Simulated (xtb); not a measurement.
xtb input (GFN1-xTB):

```bash
xtb mol.xyz --gfn 1 --sp --chrg 0 --uhf 1
```
mol.xyz:
```
4

W      0.14753708    -0.07594046     0.18022181
O      1.60724901    -0.77887845    -0.36763259
O     -0.62096651    -1.08500986     1.32748219
Cl    -1.10635317     1.20768825    -1.23618887
```

Output:

```
-----------------------------------------------------------
     |                   =====================                   |
     |                           x T B                           |
     |                   =====================                   |
     |                         S. Grimme                         |
     |          Mulliken Center for Theoretical Chemistry        |
     |                    University of Bonn                     |
      -----------------------------------------------------------

   xtb is free software: you can redistribute it and/or modify it under
   the terms of the GNU Lesser General Public License as published by
   the Free Software Foundation, either version 3 of the License, or
   (at your option) any later version.

   xtb is distributed in the hope that it will be useful,
   but WITHOUT ANY WARRANTY; without even the implied warranty of
   MERCHANTABILITY or FITNESS FOR A PARTICULAR PURPOSE.  See the
   GNU Lesser General Public License for more details.

   Cite this work as:
   * C. Bannwarth, E. Caldeweyher, S. Ehlert, A. Hansen, P. Pracht,
     J. Seibert, S. Spicher, S. Grimme, WIREs Comput. Mol. Sci., 2020, 11,
     e01493. DOI: 10.1002/wcms.1493

   for GFN2-xTB:
   * C. Bannwarth, S. Ehlert and S. Grimme., J. Chem. Theory Comput., 2019,
     15, 1652-1671. DOI: 10.1021/acs.jctc.8b01176
   for GFN1-xTB:
   * S. Grimme, C. Bannwarth, P. Shushkov, J. Chem. Theory Comput., 2017,
     13, 1989-2009. DOI: 10.1021/acs.jctc.7b00118
   for GFN0-xTB:
   * P. Pracht, E. Caldeweyher, S. Ehlert, S. Grimme, ChemRxiv, 2019, preprint.
     DOI: 10.26434/chemrxiv.8326202.v1
   for GFN-FF:
   * S. Spicher and S. Grimme, Angew. Chem. Int. Ed., 2020, 59, 15665-15673.
     DOI: 10.1002/anie.202004239

   for ALPB and GBSA implicit solvation:
   * S. Ehlert, M. Stahn, S. Spicher, S. Grimme, J. Chem. Theory Comput.,
     2021, 17, 4250-4261. DOI: 10.1021/acs.jctc.1c00471

   for ddCOSMO and CPCM-X implicit solvation:
   * M. Stahn, S. Ehlert, S. Grimme, J. Phys. Chem. A,
     2023, XX, XXXX-XXXX. DOI: 10.1021/acs.jpca.3c04382

   for DFT-D4:
   * E. Caldeweyher, C. Bannwarth and S. Grimme, J. Chem. Phys., 2017,
     147, 034112. DOI: 10.1063/1.4993215
   * E. Caldeweyher, S. Ehlert, A. Hansen, H. Neugebauer, S. Spicher,
     C. Bannwarth and S. Grimme, J. Chem. Phys., 2019, 150, 154122.
     DOI: 10.1063/1.5090222
   * E. Caldeweyher, J.-M. Mewes, S. Ehlert and S. Grimme, Phys. Chem. Chem. Phys.
     2020, 22, 8499-8512. DOI: 10.1039/D0CP00502A

   for sTDA-xTB:
   * S. Grimme and C. Bannwarth, J. Chem. Phys., 2016, 145, 054103.
     DOI: 10.1063/1.4959605

   in the mass-spec context:
   * V. Asgeirsson, C. Bauer and S. Grimme, Chem. Sci., 2017, 8, 4879.
[...]
        12        2.0000           -0.4851526             -13.2017
        13        1.0000           -0.3537737              -9.6267 (HOMO)
        14                         -0.3203084              -8.7160 (LUMO)
        15                         -0.2834305              -7.7125
        16                         -0.1876669              -5.1067
        17                         -0.1800512              -4.8994
        18                         -0.0732287              -1.9927
       ...                                ...                  ...
        26                          0.5916837              16.1005
      -------------------------------------------------------------
                  HL-Gap            0.0334653 Eh            0.9106 eV
             Fermi-level           -0.3782521 Eh          -10.2928 eV

 SCC (total)                   0 d,  0 h,  0 min,  0.006 sec
 SCC setup                      ...        0 min,  0.000 sec (  1.836%)
 Dispersion                     ...        0 min,  0.000 sec (  1.021%)
 classical contributions        ...        0 min,  0.000 sec (  0.367%)
 integral evaluation            ...        0 min,  0.002 sec ( 24.675%)
 iterations                     ...        0 min,  0.002 sec ( 33.508%)
 molecular gradient             ...        0 min,  0.002 sec ( 35.420%)
 printout                       ...        0 min,  0.000 sec (  2.894%)

         :::::::::::::::::::::::::::::::::::::::::::::::::::::
         ::                     SUMMARY                     ::
         :::::::::::::::::::::::::::::::::::::::::::::::::::::
         :: total energy             -16.000924033696 Eh    ::
         :: gradient norm              0.035899098874 Eh/a0 ::
         :: HOMO-LUMO gap              0.910636064692 eV    ::
         ::.................................................::
         :: SCC energy               -16.072293205260 Eh    ::
         :: -> electrostatic           0.164304587537 Eh    ::
         :: repulsion energy           0.072598209784 Eh    ::
         :: dispersion energy         -0.001229038220 Eh    ::
         :: halogen bond corr.         0.000000000000 Eh    ::
         :: add. restraining           0.000000000000 Eh    ::
         :: total charge              -0.000000000000 e     ::
         :::::::::::::::::::::::::::::::::::::::::::::::::::::

           -------------------------------------------------
          |                Property Printout                |
           -------------------------------------------------

    * Orbital Energies and Occupations

         #    Occupation            Energy/Eh            Energy/eV
      -------------------------------------------------------------
         1        2.0000           -0.9420401             -25.6342
         2        2.0000           -0.7315780             -19.9073
         3        2.0000           -0.7247916             -19.7226
         4        2.0000           -0.5441854             -14.8080
         5        2.0000           -0.5322687             -14.4838
         6        2.0000           -0.5289574             -14.3937
         7        2.0000           -0.5252689             -14.2933
         8        2.0000           -0.5185927             -14.1116
         9        2.0000           -0.5135215             -13.9736
        10        2.0000           -0.4991521             -13.5826
        11        2.0000           -0.4980917             -13.5538
        12        2.0000           -0.4851526             -13.2017
        13        1.0000           -0.3537737              -9.6267 (HOMO)
        14                         -0.3203084              -8.7160 (LUMO)
        15                         -0.2834305              -7.7125
        16                         -0.1876669              -5.1067
        17                         -0.1800512              -4.8994
Note: The following floating-point exceptions are signalling: IEEE_DENORMAL
normal termination of xtb
        18                         -0.0732287              -1.9927
        19                         -0.0679309              -1.8485
        20                         -0.0662641              -1.8031
        21                         -0.0409491              -1.1143
        22                         -0.0317362              -0.8636
        23                         -0.0166158              -0.4521
        24                          0.2974881               8.0951
       ...                                ...                  ...
        26                          0.5916837              16.1005
      -------------------------------------------------------------
                  HL-Gap            0.0334653 Eh            0.9106 eV
             Fermi-level           -0.3782521 Eh          -10.2928 eV

  Mulliken/CM5 charges         n(s)   n(p)   n(d)
     1W     1.70129  2.24110   0.387  0.740  3.172
     2O    -0.65675 -0.88935   1.737  4.920  0.000
     3O    -0.65675 -0.88935   1.737  4.920  0.000
     4Cl   -0.38780 -0.46240   1.884  5.510 -0.006

Wiberg/Mayer (AO) data.
largest (>0.10) Wiberg bond orders for each atom

 ---------------------------------------------------------------------------
     #   Z sym  total        # sym  WBO       # sym  WBO       # sym  WBO
 ---------------------------------------------------------------------------
     1  74 W    5.054 --     2 O    2.026     3 O    2.026     4 Cl   1.002
     2   8 O    2.176 --     1 W    2.026     3 O    0.107
     3   8 O    2.176 --     1 W    2.026     2 O    0.107
     4  17 Cl   1.087 --     1 W    1.002
 ---------------------------------------------------------------------------

Topologies differ in total number of bonds
Writing topology from bond orders to xtbtopo.mol

 dipole moment from electron density (au)
     X       Y       Z
  -0.0536   2.1457   0.3170  total (Debye):    5.515

           -------------------------------------------------
          | TOTAL ENERGY              -16.000924033696 Eh   |
          | GRADIENT NORM               0.035899098874 Eh/α |
          | HOMO-LUMO GAP               0.910636064692 eV   |
           -------------------------------------------------

------------------------------------------------------------------------
------------------------------------------------------------------------
 total:
 SCF:
```
